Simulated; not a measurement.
Reactions of C₃H₆BFS, SMILES `BSC(=C)CF`.

Isolated molecules relaxed with PBE0-D4/def2-TZVP; ΔE leaves out vibrations. CCSD(T)/CBS adds triple-zeta CCSD(T) − MP2 to the extrapolated MP2 energy (def2 sets, frozen cores). This one scheme is used for every species, atoms too. For atomizations the MP2-based limit and the directly extrapolated one differ by several kJ/mol either way, and by 10 to 25 for some Ge, Se and Sn compounds, so smaller differences from it don't rank the levels. Functionals use def2-TZVPP. B3LYP here is the variant with VWN-RPA as its local correlation; programs differ in this. No spin–orbit coupling; open shells (•) take unrestricted orbitals. Spin–orbit coupling would lower the free atoms: a little for B, C, F, S. For Br outer-core shells are correlated without core-valence functions, so the limit isn't a true one: a few kJ/mol of doubt a bond, and 10 to 20 or more in all where bonds break to atoms. Scalar relativity is left out up to krypton. One conformer a species, not always the lowest.

```
                                                   reaction  CCSD(T)/CBS(def2) (kJ/mol)
                  `BSC(=C)CF` + `N#CO` → `N#COCF` + `BSC=C`                           ?
    `BSC(=C)CF` + `C#C[SiH2]O` → `BO[SiH2]C#C` + `C=C(S)CF`                         -83
                   `BSC(=C)CF` → B• + 3 C• + F• + 6 H• + S•                        4630
`BSC(=C)CF` + `OC([SiH3])Br` → `BOC([SiH3])Br` + `C=C(S)CF`                         -78
```

(1) Fill in the missing values. (Best estimate.)

Largest T1 diagnostic: 0.014, for `N#CO`.

## Answers

(1) The calculation gave: `BSC(=C)CF` + `N#CO` → `N#COCF` + `BSC=C`: -19.7 kJ/mol.

Wall-clock times of runs on species here (4 to 12 atoms): PBE0-D4/def2-TZVPP single point (9 runs), 1.8 to 3.6 s each; PBE0-D4/def2-TZVP vibrational analysis (7 runs), 22 s to 3 min each. They ran on 2 to 4 threads of various AMD EPYC, Arm Neoverse and Intel Xeon processors. The hosts were shared, so the times are rough. The program was a development build.
